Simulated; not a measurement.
A set of 12 reactions (group exchange), with CCSD(T)/CBS values in kJ/mol:

```json
{"reaction": "`C[SiH2][AsH2]` + CH₃OH → `OC[SiH2][AsH2]` + CH₄", "ΔE": "8.6"}
{"reaction": "`C[O][AlH][SiH2]S` + SiH₄ → `C[O][AlH][SiH2][SiH3]` + H₂S", "ΔE": "45.4"}
{"reaction": "`N=CI` + `NC=O` → `N=CC(N)=O` + HI", "ΔE": "-41.4"}
{"reaction": "`N[SiH]([AsH2])C=O` + CH₃OH → `N[SiH](C=O)CO` + `[AsH3]`", "ΔE": "45.9"}
{"reaction": "`C/N=C\\[Se]C` + `[Cl][InH2]` → `C[Se][InH][Cl]` + `C=NC`", "ΔE": "-130.4"}
{"reaction": "`[NH2][Zn][CH2]C=O` + `N[SiH](S)Cl` → `N[Si](S)(Cl)C=O` + `[CH3][Zn][NH2]`", "ΔE": "24.8"}
{"reaction": "`NC(F)[SiH2]Cl` + SiH₄ → `FC([SiH3])[SiH2]Cl` + NH₃", "ΔE": "-21.4"}
{"reaction": "`C=C(O)OC=S` + SiH₄ → `C=C([SiH3])OC=S` + H₂O", "ΔE": "-51.1"}
{"reaction": "`CBC[SiH2]C` + `OC=S` → `CBCC(O)=S` + `C[SiH3]`", "ΔE": "29.2"}
{"reaction": "`CO[SiH2][SnH3]` + `c1ccccc1` → `[SnH3][c]1ccccc1` + `CO[SiH3]`", "ΔE": "40.1"}
{"reaction": "`NC([SiH3])S[SiH3]` + BH₃ → `BC([SiH3])S[SiH3]` + NH₃", "ΔE": "-100.8"}
{"reaction": "`[CH3][GaH][Cl]` + `CN([SiH3])[SiH3]` → `C[SiH2]N(C)[SiH3]` + `[Cl][GaH2]`", "ΔE": "-1.8"}
```

Isolated molecules relaxed with PBE0-D4/def2-TZVP; ΔE leaves out vibrations. CCSD(T)/CBS adds triple-zeta CCSD(T) − MP2 to the extrapolated MP2 energy (def2 sets, frozen cores). This one scheme is used for every species. Functionals use def2-TZVPP. B3LYP here is the variant with VWN-RPA as its local correlation; programs differ in this. Elements past krypton have def2 core potentials. For As, Ga, I, In, Se, Sn outer-core shells are correlated without core-valence functions, which leaves a few kJ/mol of doubt a bond. Scalar relativity is left out up to krypton. One conformer a species, not always the lowest.

(1) Give the mean, mean absolute and largest difference (level minus CCSD(T)/CBS, kJ/mol) for: PBE-D4, PBE0-D4, B3LYP-D4, PBE0, B3LYP, HF/def2-TZVPP, MP2/def2-TZVPP, SCS-MP2/def2-TZVPP, CCSD/def2-TZVPP, CCSD(T)/def2-TZVPP, SCS-MP2/def2-QZVPP, HF/CBS(def2), MP2/CBS(def2), CCSD/CBS(def2). (An estimate is asked.)

The largest T1 diagnostic in the set is 0.018, for `OC=S` (customary mark 0.02).

CCSD(T)/CBS is a level of theory with its own doubt, and the functionals carry their triple-zeta basis error, so these figures describe this set and don't rank the functionals.

## Answers

(1) The program gave:
| level | mean | mean absolute | largest |
| --- | --- | --- | --- |
| PBE-D4 | 4.7 | 7.9 | 19.7 |
| PBE0-D4 | 3.4 | 6.1 | 18.5 |
| B3LYP-D4 | 3.4 | 4.8 | 15.6 |
| PBE0 | 4.8 | 6.9 | 23.0 |
| B3LYP | 5.7 | 6.5 | 23.4 |
| HF/def2-TZVPP | 4.3 | 11.4 | 28.2 |
| MP2/def2-TZVPP | 1.1 | 3.4 | -13.2 |
| SCS-MP2/def2-TZVPP | 1.7 | 4.3 | -13.5 |
| CCSD/def2-TZVPP | 0.7 | 3.7 | 9.8 |
| CCSD(T)/def2-TZVPP | 0.6 | 3.5 | 7.7 |
| SCS-MP2/def2-QZVPP | 1.3 | 3.1 | -10.3 |
| HF/CBS(def2) | 4.1 | 11.1 | 26.6 |
| MP2/CBS(def2) | 0.5 | 3.7 | 9.0 |
| CCSD/CBS(def2) | 0.1 | 1.4 | -3.9 |

Wall-clock times of runs on species here (2 to 16 atoms): PBE-D4/def2-TZVPP single point (44 runs), 0.2 to 17 s each on 2 to 4 threads, plus one NVIDIA H100 GPU for 4 of the runs; PBE0-D4/def2-TZVPP single point (44 runs), 0.2 to 28 s each on 2 to 4 threads, plus one NVIDIA H100 GPU for 4 of the runs; CCSD(T)/def2-QZVPP single point (12 runs), 1.4 s to 2.5 min each on 2 to 4 threads; PBE0-D4/def2-TZVP relaxation (44 runs), 0.6 s to 3.4 min each on 2 to 4 threads, plus one NVIDIA H100 GPU for 4 of the runs; PBE0-D4/def2-TZVP vibrational analysis (29 runs), 0.8 s to 3.9 min each on 2 to 4 threads, plus one NVIDIA H100 GPU for 2 of the runs; CCSD(T)/def2-TZVPP single point (42 runs), 0.3 s to 17 min each on 2 to 4 threads, plus one NVIDIA H100 GPU for 4 of the runs. They ran on various AMD EPYC, Arm Neoverse and Intel Xeon processors (where recorded). Some hosts and some GPUs were shared with other jobs. The program was a development build.
